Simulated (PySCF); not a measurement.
Precursor series metal swap MX4 CH3. All species are isolated molecules in the gas phase. One relaxed conformer stands for each flexible species; it need not be the lowest.

Computed with PBE-D3(BJ)/def2-TZVP // TPSS-D3(BJ)/def2-SVP (PySCF 2.14.0). 

```json
[
 {"species": "M = Zr ([Zr(CH3)4])", "HOMO (eV)": "-6.11", "charge on the central atom (Mulliken) (e)": "1.40", "coordination number": "4"},
 {"species": "M = Hf", "HOMO (eV)": "-6.08", "charge on the central atom (Mulliken) (e)": "1.22", "coordination number": "4"},
 {"species": "M = Nb, oxo ([Nb(=O)(CH3)3])", "HOMO (eV)": "-6.72", "charge on the central atom (Mulliken) (e)": "1.32", "coordination number": "___"},
 {"species": "M = Ta, oxo", "HOMO (eV)": "-6.75", "charge on the central atom (Mulliken) (e)": "___", "coordination number": "___"},
 {"species": "M = Mo, dioxo ([Mo(=O)2(CH3)2])", "HOMO (eV)": "-7.26", "charge on the central atom (Mulliken) (e)": "1.36", "coordination number": "4"},
 {"species": "M = W, dioxo ([W(=O)2(CH3)2])", "HOMO (eV)": "-7.23", "charge on the central atom (Mulliken) (e)": "___", "coordination number": "4"}
]
```

**Question.** Complete the blanks.

**Answer.** 
- M = Nb, oxo ([Nb(=O)(CH3)3]), coordination number: 4
- M = Ta, oxo, charge on the central atom (Mulliken) (e): 1.15
- M = Ta, oxo, coordination number: 4
- M = W, dioxo ([W(=O)2(CH3)2]), charge on the central atom (Mulliken) (e): 1.18
